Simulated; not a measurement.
Values are calculated unless marked as measured or tabulated.
All-electron atom: Sr4+ in [Ar] 3d10 4s2 4p3.75 4f0.25 (fractional occupations, a model configuration). Code: a radial shooting solver on a logarithmic mesh with Libxc functionals. Model: scalar-relativistic Kohn-Sham, PW91, spin-polarised, spherical densities, finite nucleus; open shells are filled with parallel spins first (spin-orbit coupling, left out, can overturn this in heavy ions); Fermi nuclear charge, rms radius 4.224 fm.

Normalised radial functions P(r) = r R(r), r in bohr:

```
   r/bohr * 3d up, o 4s down, + 4p down (the largest magnitude, 1.42, reaches the edge; | marks zero, & curves that meet)
 0.005477                             & o
 0.007306                             &  o
 0.009666                             &  o
  0.01289                             *+  o
   0.0172                             *+  o
  0.02275                             * + o
  0.03035                             * +o
  0.04015                             |*o+
  0.05355                            o| *  +
  0.07142                          o  |  *  +
   0.0945                       o     |     &
    0.126                       o     |    +    *
   0.1681                         o   |+             *
   0.2224                         +   | o                  *
   0.2967                     +       |       o                 *
   0.3925                    +        |         o                *
   0.5236                         +   |   o                   *
   0.6983                      o      |    +           *
   0.9239            o                |         *   +
    1.232          o                  |   *             +
     1.63               o             |*              +
    2.175                      o      *        +
      2.9                           o *  +
    3.838                             &+
    5.119                             &
    6.827                             &
    9.033                             &
```

3d up: eigenvalue -178.09 eV, 0 radial nodes, <r> = 0.497 bohr, 90 % of the charge inside 0.805 bohr. 4s down: eigenvalue -84.094 eV, 3 radial nodes at r = 0.0499, 0.203, 0.591 bohr, <r> = 1.29 bohr, 90 % of the charge inside 1.87 bohr. 4p down: eigenvalue -64.427 eV, 2 radial nodes at r = 0.181, 0.608 bohr, <r> = 1.44 bohr, 90 % of the charge inside 2.11 bohr.

Time and hardware: the calculation behind this took 0.2 s of wall time on one thread (processor not recorded).
